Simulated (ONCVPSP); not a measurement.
**Scattering properties, ONCV potential for Rb**

- Element: rubidium (Rb)
- Generator: ONCVPSP 4.0.1
- Type: optimised norm-conserving Vanderbilt (ONCV)
- Functional: PBE
- Relativity: scalar-relativistic
- Frozen core: [Ar] 3d10
- Valence charge: 9
- Reference configuration: 4s2 4p6 5p1
- Partial waves: 4s: rc 2.00 bohr, ncon 3, nbas 8, qcut 8 1/bohr, 1 projector; 4p+5p: rc 2.90 bohr, ncon 5, nbas 9, qcut 4.9 1/bohr, 2 projectors; d scattering state at 0.03 Ha: rc 2.60 bohr, ncon 4, nbas 8, qcut 2.6 1/bohr, 2 projectors, debl 0.5 Ha
- Local potential: polynomial inside 1.65 bohr (lpopt 5, dvloc0 1 Ha)
- Core correction: Teter function, fcfact 4.25, rcfact 1.15

The phase is arctan(r·R′/R) of the radial function R(r), unwrapped; energies in Ha, scanned from -3 to 5 Ha. A pole is an energy at which the radial function vanishes at the test radius. The pseudo phase is shifted by a multiple of π to meet the all-electron one at the reference energy, and phase errors are pseudo minus all-electron; the curves can meet again beyond the range given. Levels narrower than the energy grid can be missing from the lists of poles.

**Question.** For each channel, where are the poles, and over which energies does the pseudopotential scatter like the atom?

**Answer.**

```json
{"channel": "s", "radius (bohr)": "2.03", "reference energy (Ha)": "-1.23", "poles, all-electron": "-0.68", "poles, pseudo": "-0.68", "unbroken range about the reference energy with phases within 0.05 rad": "the whole range", "phase error 1 Ha above the reference energy (rad)": "-0.000"}
{"channel": "p", "radius (bohr)": "2.95", "reference energy (Ha)": "-0.05", "poles, all-electron": "-0.53, 1.99", "poles, pseudo": "-0.53, 1.98", "unbroken range about the reference energy with phases within 0.05 rad": "below 3.2", "phase error 1 Ha above the reference energy (rad)": "-0.001"}
{"channel": "d", "radius (bohr)": "2.63", "reference energy (Ha)": "0.03", "poles, all-electron": "0.71, 3.93", "poles, pseudo": "0.71", "unbroken range about the reference energy with phases within 0.05 rad": "below 1.5", "phase error 1 Ha above the reference energy (rad)": "+0.002"}
```

Phases in the p channel:

```
E (Ha)  all-electron  pseudo
 -2.98         1.399   1.399
 -2.76         1.389   1.389
 -2.54         1.379   1.379
 -2.32         1.366   1.366
 -2.10         1.350   1.350
 -1.88         1.329   1.329
 -1.66         1.302   1.302
 -1.44         1.262   1.262
 -1.22         1.192   1.192
 -1.00         1.028   1.028
 -0.78        -0.030  -0.030
 -0.56        -1.514  -1.514
 -0.34        -1.752  -1.752
 -0.12        -1.909  -1.909
  0.10        -2.131  -2.131
  0.32        -2.635  -2.635
  0.54        -3.614  -3.614
  0.76        -4.190  -4.190
  0.98        -4.417  -4.417
  1.20        -4.531  -4.532
  1.42        -4.601  -4.602
  1.64        -4.651  -4.652
  1.86        -4.691  -4.692
  2.08        -4.726  -4.728
  2.30        -4.760  -4.763
  2.52        -4.797  -4.802
  2.74        -4.841  -4.851
  2.96        -4.905  -4.926
  3.18        -5.014  -5.069
  3.40        -5.272  -5.498
  3.62        -6.170  -6.829
  3.84        -7.217  -7.439
  4.06        -7.521  -7.617
  4.28        -7.640  -7.699
  4.50        -7.703  -7.747
  4.72        -7.744  -7.782
  4.94        -7.774  -7.808
```

Run time: the ONCVPSP run behind this took 4.1 s of wall time on one thread (processor not recorded).
